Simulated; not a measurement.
FH$_{5}$O$_{3}$Si$_{2}$ (`O[SiH](O)O[SiH2]F`). The species carries charge 0 and has multiplicity 1.

Cartesian coordinates in Å:
```
O -0.4258 -2.2361 0.8651
Si 0.4936 -1.0103 0.3132
O 1.1231 -0.0833 1.5076
O -0.3916 0.0242 -0.5729
Si -0.6141 1.5405 -1.0984
F -1.2628 1.4604 -2.5499
H -1.2408 -2.0295 1.3256
H 1.5394 -1.6526 -0.5001
H 1.6804 -0.5092 2.1602
H -1.5770 2.2439 -0.2253
H 0.6758 2.2520 -1.2250
```

Problem. What are the harmonic wavenumbers in cm⁻¹ at PBE0-D4/def2-TZVP (finite differences of forces, unscaled)? (Best estimate.)

Solution. The program gave: 11, 31, 58, 199, 228, 253, 326, 360, 410, 628, 709, 743, 781, 790, 848, 883, 898, 915, 962, 973, 990, 1148, 2258, 2263, 2287, 3920, 3929.

Wall times of runs on this molecule (11 atoms): PBE0-D4/def2-TZVP relaxation, 21 s; PBE0-D4/def2-TZVP vibrational analysis, 99 s. They ran on 4 threads (processor not recorded). The program was a development build.
